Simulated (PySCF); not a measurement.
This PySCF input asks for the NMR shieldings of `C=C[SiH2]C#[C][GeH3]`, C$_{4}$H$_{8}$GeSi; the geometry comes from GFN2-xTB.

```python
import basis_set_exchange as bse
import numpy as np
from pyscf import gto, dft
from pyscf.prop import nmr

atoms = """
C    -3.221413   -0.309994   -0.174296
C    -2.222958    0.507396    0.118336
Si   -0.896897    1.067997   -1.097087
C     0.746156    0.655604   -0.340231
C     1.813698    0.387060    0.165871
Ge    3.480294   -0.035163    0.954533
H    -3.343972   -0.727256   -1.161397
H    -3.965019   -0.605554    0.551136
H    -2.154491    0.891425    1.129980
H    -0.963354    2.524987   -1.277641
H    -1.021428    0.359945   -2.375431
H     3.392236    0.162026    2.431125
H     3.821436   -1.457755    0.659546
H     4.535035    0.858835    0.393390
"""
names = dict.fromkeys(["C", "Si", "Ge", "H"], "pcSseg-1")
basis = {el: gto.basis.parse(bse.get_basis(n, elements=[el], fmt="nwchem")) for el, n in names.items()}
mol = gto.M(atom=atoms, basis=basis, charge=0, verbose=0)
mf = dft.RKS(mol, xc="PBE0")
mf.grids.level = 2
mf.grids.alignment = dft.numint.BLKSIZE   # the property module wants whole blocks of grid points
mf.conv_tol = 1e-9
mf.kernel()

calc = nmr.RKS(mf)   # GIAO
C = mf.mo_coeff
Co = C[:, mf.mo_occ > 0]
resp = mf.gen_response(singlet=True, hermi=2)
def vind(x):   # induced exchange potential for any number of trial vectors
    d = np.einsum("pi,xij,qj->xpq", C, 2 * x.reshape(-1, C.shape[1], Co.shape[1]), Co, optimize=True)
    return np.einsum("xpq,pi,qj->xij", resp(d - d.transpose(0, 2, 1)), C, Co, optimize=True).ravel()
mo1, _ = nmr.rhf.solve_mo1(calc, with_cphf=vind)
sigma = calc.kernel(mo1)
for i, s in enumerate(sigma):   # ppm
    w = np.linalg.eigvalsh((s + s.T) / 2)
    print("%2d %-2s iso %8.1f  s11 %8.1f  s22 %8.1f  s33 %8.1f" % (i, mol.atom_pure_symbol(i), w.mean(), *w))
```

Q: What are the results?

A: 
```
 0 C  iso     43.5  s11    -81.7  s22     48.8  s33    163.4
 1 C  iso     47.2  s11    -70.6  s22     37.8  s33    174.3
 2 Si iso    418.3  s11    382.8  s22    421.5  s33    450.4
 3 C  iso     69.9  s11    -32.2  s22    -27.1  s33    268.9
 4 C  iso     74.2  s11    -22.0  s22    -17.7  s33    262.1
 5 Ge iso   1617.6  s11   1587.8  s22   1589.5  s33   1675.4
 6 H  iso     25.5  s11     21.8  s22     25.1  s33     29.7
 7 H  iso     25.3  s11     22.0  s22     24.8  s33     29.1
 8 H  iso     25.3  s11     22.8  s22     24.9  s33     28.1
 9 H  iso     27.0  s11     23.7  s22     25.6  s33     31.6
10 H  iso     27.2  s11     24.0  s22     26.0  s33     31.5
11 H  iso     27.8  s11     20.9  s22     23.1  s33     39.4
12 H  iso     27.8  s11     20.9  s22     23.0  s33     39.4
13 H  iso     27.8  s11     20.9  s22     23.0  s33     39.5
```

These numbers come from an equivalent density-fitted implementation of the same equations, which agrees with the script to about 0.01 ppm for H and up to a few tenths of a ppm for heavy atoms, so last digits may differ.

Relativistic effects, spin–orbit coupling among them, are left out; they matter for Ge and for the light atoms bonded to it.

Size and cost of the density-fitted run: 173 basis functions, 29 s wall time on 1 thread of an Intel Xeon Platinum 8488C, shared host; peak memory 0.87 GiB.
